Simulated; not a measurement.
Correlation energies from several functionals, in hartree. Species: C4+ [He]; Es46+ [Kr] 4d10 4f7; Mg+ [Ne] 3s1. Method: non-relativistic Kohn-Sham, exchange-only LDA, spin-polarised, spherical densities, point nucleus; computed with a radial shooting solver on a logarithmic mesh with Libxc functionals. Every spin shell is full or empty, so the densities are truly spherical. Functionals are evaluated on that one density, not self-consistently.

| functional | C4+ | Es46+ | Mg+ |
|---|---|---|---|
| PW92 | -0.17243 | -6.6713 | -0.84045 |
| VWN5 | -0.17335 | -6.6935 | -0.84473 |
| PZ | -0.17183 | -6.6777 | -0.83730 |
| Wigner | -0.10703 | -2.8670 | -0.53657 |
| Chachiyo | -0.16940 | -6.6134 | -0.82468 |
| LYP | -0.050183 | -3.0477 | -0.42775 |
| PW91 | -0.056891 | -3.8681 | -0.41965 |
| AM05 | -0.15029 | -6.2898 | -0.75705 |
| TPSS | -0.047858 | -3.5036 | -0.38234 |
| SCAN | -0.042841 | -3.4923 | -0.37900 |
| r2SCAN | -0.042841 | -3.4963 | -0.38204 |
| Tao-Mo | -0.032541 | -3.4235 | -0.34305 |

Cost: 3 timed runs behind this took 0.04 to 0.13 s of wall time each, on one thread (processor not recorded).
